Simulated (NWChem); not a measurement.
```tsv
	SMILES	formula	geometry optimised at
A	[Cl][InH][Br]	InHBrCl	PBE0/def2-SVP
B	C[NH][In]([Cl])[Cl]	CH4Cl2InN	PBE0/def2-SVP
C	[Cl][InH2]	InH2Cl	PBE0/def2-SVP
D	[CH3][In]([CH3])[F]	C2H6FIn	PBE-D3(BJ)/def2-SVP
```

Task: Rank by dipole moment, lowest first, as NWChem gives it at BLYP/def2-SVP; def2 core potentials past Kr. Flexible species stand in one conformer each, which need not be the lowest.

Result: A (2.05 D), C (2.40 D), B (3.03 D), D (3.35 D)
